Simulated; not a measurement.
Consider the substitution at a C–Br bond: `FC([SiH3])Br` + `O=CO` → `O=COC(F)[SiH3]` + HBr.

Isolated molecules relaxed with PBE0-D4/def2-TZVP; ΔE leaves out vibrations. CCSD(T)/CBS is the MP2 limit (def2-TZVPP, def2-QZVPP) plus CCSD(T) − MP2 in def2-TZVPP, frozen cores. This one scheme is used for every species. DFT in def2-TZVPP. B3LYP here is the variant with VWN-RPA as its local correlation; programs differ in this. For Br outer-core shells are correlated without core-valence functions, which leaves a few kJ/mol of doubt a bond. Scalar relativity is left out up to krypton. Each species was taken in one conformer, which may not be the lowest.

CCSD(T)/CBS gives +13.5 kJ/mol.

Another level gave +18.3 kJ/mol. Which?
A. HF/def2-TZVPP
B. CCSD/def2-TZVPP
C. PBE-D4/def2-TZVPP
D. B3LYP/def2-TZVPP

C. PBE-D4 18.3, CCSD/def2-TZVPP 8.0, B3LYP 12.6, HF/def2-TZVPP 2.3 kJ/mol.

Largest T1 diagnostic among the species: 0.016.

In def2-TZVPP, CCSD(T) changes the Hartree–Fock value by +6.8 kJ/mol (the triples alone add +1.1 kJ/mol) and MP2 changes it by +13.7 kJ/mol. From PBE to PBE0 (25 % exact exchange), in def2-TZVPP and without D4, ΔE moves by −3.5 kJ/mol.

CCSD(T)/CBS has its own doubt, a few kJ/mol and more with outer-core shells, so smaller differences from it don't rank the levels.

Wall-clock times of runs on species here (2 to 11 atoms): PBE-D4/def2-TZVPP single point (4 runs), 0.55 to 2.9 s each on 2 to 4 threads; CCSD(T)/def2-QZVPP single point (2 runs), 6.5 s to 8 min each on 2 threads. They ran on various AMD EPYC and Arm Neoverse processors. The hosts were shared, and the program was a development build.
